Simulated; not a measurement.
A nudged elastic band was laid between two geometries of ClGeH3 (5 atoms, charge 0, multiplicity 1).

The calculation used RKS r2SCANh-D4/def2-SVP.

```json
{
  "movable images": "5",
  "climbing image": "yes",
  "spring": "5.0 eV/Å²",
  "optimiser": "quadratic models (default)",
  "start path": "through a guess of the saddle point",
  "force threshold": "0.05 eV/Å",
  "iteration limit": "60",
  "end points": "relaxed"
}
```

Image 0:

```xyz
5
Properties=species:S:1:pos:R:3
Ge 0.268 0.020 0.190
H 0.239 -0.038 1.717
H 1.699 -0.038 -0.346
H -0.479 1.244 -0.339
Cl -0.767 -1.733 -0.542
```

Image 6:

```xyz
5
Properties=species:S:1:pos:R:3
Ge 0.164 0.109 -0.924
H 0.955 0.153 1.271
H 1.550 -0.104 0.853
H -0.720 1.026 0.036
Cl -0.989 -1.731 -0.557
```

**Question.** What changes between the two ends?

**Answer.** Bonds broken: Ge1–H2, Ge1–H3. Bonds formed: H2–H3. ClGeH3 becomes ClGeH + H2.

**Question.** Give the energies along the band, and the barrier.

**Answer.** The run converged. The highest image is number 4 of 0 to 6, 2.45 eV above the first end and 1.01 eV above the last; the last end lies 1.44 eV above the first. A vibrational analysis at the climbing image gives one clearly imaginary mode, 1185i cm⁻¹: a first-order saddle point. The orbitals stay closed-shell, which can raise the energy where a bond breaks towards radicals; this wasn't checked here.

```
image  path coordinate (Å)  energy (eV)  Ge1–H2 (Å)  Ge1–H3 (Å)  H2–H3 (Å)
    0                 0.00         0.00        1.53        1.53       2.53
    1                 0.32         0.24        1.50        1.52       2.24
    2                 0.64         0.97        1.51        1.51       1.94
    3                 0.96         1.96        1.59        1.50       1.64
    4                 1.28         2.45        1.73        1.55       1.34
    5                 1.74         1.64        1.96        1.80       0.85
    6                 2.20         1.44        2.33        2.26       0.77
```

**Question.** What is the geometry of the highest image?

**Answer.** 
```xyz
5
Properties=species:S:1:pos:R:3
Ge 0.299 0.042 -0.470
H 0.547 0.096 1.240
H 1.573 -0.101 0.405
H -0.588 1.209 -0.025
Cl -0.871 -1.792 -0.470
```

**Question.** What are the harmonic wavenumbers there?

**Answer.** 1185i, 416, 503, 578, 637, 937, 1543, 2124, 2177 cm⁻¹.

Run time: 3.3 min on 1 thread of Arm Neoverse V1, with other jobs on the host, peak memory 0.14 GiB.
